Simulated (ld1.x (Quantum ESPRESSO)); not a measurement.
## Pseudopotential generation for zirconium: PAW, PBEsol, scalar-relativistic.

```
Element                 : zirconium (Zr)
Generator               : ld1.x (Quantum ESPRESSO) 7.5
Type                    : PAW
Functional              : PBEsol
Relativity              : scalar-relativistic
Frozen core             : [Ar] 3d10
Valence charge          : 12
Reference configuration : 4s2 4p6 4d2 5s2 5p0
Partial waves           : 4s (bound): rcut 0.35, rcutus 0.45 bohr; 5s (bound): rcut 0.35, rcutus 0.45 bohr; 4p (bound): rcut 1.95, rcutus 2.60 bohr; 5p (bound, empty): rcut 1.95, rcutus 2.60 bohr; 4d (bound): rcut 2.30, rcutus 2.55 bohr; 4d channel at 1.8 Ry: rcut 2.30, rcutus 2.55 bohr
Local potential         : all-electron potential smoothed inside 2.50 bohr (lloc = -1)
Core correction         : a·sin(br)/r model core inside 0.40 bohr
Augmentation charge     : BESSEL, radius 0.35 bohr
```

All-electron outer shells of the reference configuration (PBEsol, scalar-relativistic, ld1.x):

```
shell  level (eV)  outermost node (bohr)  outermost maximum (bohr)
   3p     -317.38                   0.18                      0.40
   3d     -174.70                      –                      0.35
   4s      -54.46                   0.55                      1.08
   4p      -32.43                   0.56                      1.17
   5s       -4.46                   1.47                      3.15
   4d       -3.61                   0.58                      1.61
   5p       -1.45                   1.70                      4.10
```

Problem. Does the generator finish with these settings?

Solution. No. ld1.x (Quantum ESPRESSO) 7.5 stopped with "run_pseudo: Errors in PS-KS equation": the pseudo-atom solver did not find the valence states with the expected number of nodes, which is the usual sign of a ghost state. The 4s radius of 0.45 bohr lies inside the outermost node of the all-electron wave at 0.55 bohr. Before that it printed "Warning: n=1, l=0 expected 0 nodes, found 1".

Time and hardware: the calculation behind this lasted 0.5 s of wall time on one thread (processor not recorded).
